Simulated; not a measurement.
A set of 12 reactions (ligand exchange), with CCSD(T)/CBS values in kJ/mol:

| reaction | ΔE |
| --- | --- |
| `BC[SiH2]S[SiH3]` + `[CH3][GeH]([NH2])[F]` → `B[NH][GeH]([CH3])[F]` + `C[SiH2]S[SiH3]` | -122.3 |
| `B[SiH2][AsH]C` + `C=CN[SiH3]` → `BN([SiH3])C=C` + `C[AsH][SiH3]` | -154.6 |
| `[SiH3][C@H]1B[Si@@H]1Br` + `[OH][Cd][O][SiH3]` → `[SiH3][O][Cd][O][SiH3]` + `Br[SiH]1BC1` | -79.6 |
| `NB(O)Cl` + HCl → `OB(Cl)Cl` + NH₃ | 31.7 |
| `C[SiH2]O[SiH3]` + `[OH][Cd][O][SiH3]` → `[SiH3][O][Cd][O][SiH3]` + `C[SiH2]O` | 1.9 |
| `CO[SiH2][AlH2]` + `CC(O)O` → `CC(O)[O][AlH2]` + `CO[SiH3]` | -142.7 |
| `CCCBN` + `CCN` → `CCNBN` + `CCC` | -104.3 |
| `C=C(F)S[SiH3]` + `O[SiH]` → `[SiH]O[SiH3]` + `C=C(F)S` | -33.5 |
| `BCC[SiH3]` + `OB[SiH3]` → `BOB[SiH3]` + `CC[SiH3]` | -109.0 |
| `CC[SiH](F)[SiH3]` + H₂S → `F[SiH]([SiH3])S` + `CC` | -70.8 |
| `C[S][AlH2]` + `N=C(N)O` → `N=C(O)[NH][AlH2]` + CH₃SH | 4.2 |
| `[SiH3][O][In]([SH])[O][SiH3]` + `[SiH3]C[SeH]` → `[SiH3]C[Se][SiH3]` + `[OH][In]([SH])[O][SiH3]` | 42.1 |

Program: an electronic-structure code. Geometries: PBE0-D4/def2-TZVP. ΔE: electronic, gas phase. CCSD(T)/CBS adds triple-zeta CCSD(T) − MP2 to the extrapolated MP2 energy (def2 sets, frozen cores). This one scheme is used for every species. DFT in def2-TZVPP. B3LYP here is the variant with VWN-RPA as its local correlation; programs differ in this. def2 core potentials past Kr. For As, Br, Cd, Ge, In, Se outer-core shells are correlated without core-valence functions, which leaves a few kJ/mol of doubt a bond. Scalar relativity is left out up to krypton. Each species was taken in one conformer, which may not be the lowest.

Give the mean, mean absolute and largest difference (level minus CCSD(T)/CBS, kJ/mol) for: PBE0-D4, B3LYP-D4, ωB97X-V, ωB97M-V, B2PLYP, PBE, r2SCAN, HF/def2-TZVPP, MP2/def2-TZVPP, SCS-MP2/def2-TZVPP, CCSD(T)/def2-TZVPP, MP2/def2-QZVPP, SCS-MP2/def2-QZVPP, MP2/CBS(def2). (Estimate.)

The program gave:
```
             level  mean  mean absolute  largest
           PBE0-D4   3.6            6.4     16.9
          B3LYP-D4  -1.6            3.1     -6.3
           ωB97X-V   0.5            1.4      4.7
           ωB97M-V  -0.6            1.4     -5.1
            B2PLYP  -3.4            4.4    -11.1
               PBE   3.8            8.7     22.1
            r2SCAN   0.5            3.4      8.4
     HF/def2-TZVPP  -6.7           13.7     26.2
    MP2/def2-TZVPP  -2.7            3.2    -11.3
SCS-MP2/def2-TZVPP  -3.7            5.2    -11.7
CCSD(T)/def2-TZVPP  -1.0            2.4      5.2
    MP2/def2-QZVPP  -2.2            2.7    -11.7
SCS-MP2/def2-QZVPP  -3.2            4.3    -11.9
     MP2/CBS(def2)  -1.7            3.3    -10.8
```

The largest T1 diagnostic in the set is 0.016, for `[OH][Cd][O][SiH3]` (customary mark 0.02).

CCSD(T)/CBS is a level of theory with its own doubt, and the functionals carry their triple-zeta basis error, so these figures describe this set and don't rank the functionals.

Wall-clock times of runs on species here (2 to 15 atoms): PBE0-D4/def2-TZVPP single point (46 runs), 0.2 to 9.5 s each on 2 to 4 threads, plus one NVIDIA H100 GPU for 3 of the runs; wB97X-V/def2-TZVPP single point (46 runs), 0.45 to 20 s each on 2 to 4 threads, plus one NVIDIA H100 GPU for 3 of the runs; PBE0-D4/def2-TZVP relaxation (46 runs), 0.6 s to 1.8 min each on 2 to 4 threads, plus one NVIDIA H100 GPU for 4 of the runs; PBE0-D4/def2-TZVP vibrational analysis (37 runs), 1.5 s to 6.1 min each on 2 to 4 threads, plus one NVIDIA H100 GPU for 3 of the runs. They ran on various AMD EPYC, Arm Neoverse and Intel Xeon processors (where recorded). Some hosts and some GPUs were shared with other jobs. The program was a development build.
